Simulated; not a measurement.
Reactions of C7H16 (`CCC(C)C(C)C`).

Gas-phase electronic energies from the program, PBE0-D4/def2-TZVP geometries. CCSD(T)/CBS is the MP2 limit (def2-TZVPP, def2-QZVPP) plus CCSD(T) − MP2 in def2-TZVPP, frozen cores. This one scheme is used for every species. DFT in def2-TZVPP. B3LYP here is the variant with VWN-RPA as its local correlation; programs differ in this. Open shells (•) are unrestricted, without spin–orbit coupling. For As outer-core shells are correlated without core-valence functions, which leaves a few kJ/mol of doubt a bond. Scalar relativity is left out up to krypton. One conformer a species, not always the lowest.

```tsv
reaction	B3LYP-D4 (eV)	ωB97M-V (eV)	MP2/CBS(def2) (eV)	CCSD(T)/CBS(def2) (eV)
`CCC(C)C(C)C` + NH₃ → `CCC(C)N` + `CCC`	0.21	0.26	0.36	0.31
`CCC(C)C(C)C` + H₂O → `CC(C)C(C)O` + `CC`	0.21	0.25	0.42	0.34
`CCC(C)C(C)C` + `[SiH3][AsH2]` → `C[AsH][SiH3]` + `CC(C)C(C)C`	-0.13	-0.11	-0.15	-0.12
`CCC(C)C(C)C` + H₂ → `CCC(C)CC` + CH₄	-0.73	-0.69	-0.62	-0.66
`CCC(C)C(C)C` + `BO` → `BOC(C)C` + `CCCC`	0.12	0.20	0.33	0.25
`CCC(C)C(C)C` + H–F → `CCC(C)F` + `CCC`	0.06	0.13	0.42	0.28
`CCC(C)C(C)C` → `CCC(C)CC` + `[CH2]` (triplet)	4.43	4.56	4.70	4.55
`CCC(C)C(C)C` → `C[CH]CC`• + `C[CH]C`•	3.49	3.84	4.21	3.93
`CCC(C)C(C)C` → `CCCC(C)C` + `[CH2]` (triplet)	4.39	4.52	4.66	4.51
`CCC(C)C(C)C` + `CC` → `CCC(CC)C(C)C` + CH₄	-0.03	-0.05	-0.08	-0.06
```

Largest T1 diagnostic: 0.014, for `BO`.

Wall times of runs on species here (2 to 26 atoms): PBE0-D4/def2-TZVPP single point (23 runs), 0.05 to 12 s each on 2 to 6 threads, plus one NVIDIA H100 GPU for 6 of the runs; PBE0-D4/def2-TZVP vibrational analysis (17 runs), 0.15 s to 4 min each on 2 to 4 threads. They ran on various AMD EPYC, Arm Neoverse and Intel Xeon processors (where recorded). Some hosts and some GPUs were shared with other jobs. The program was a development build.
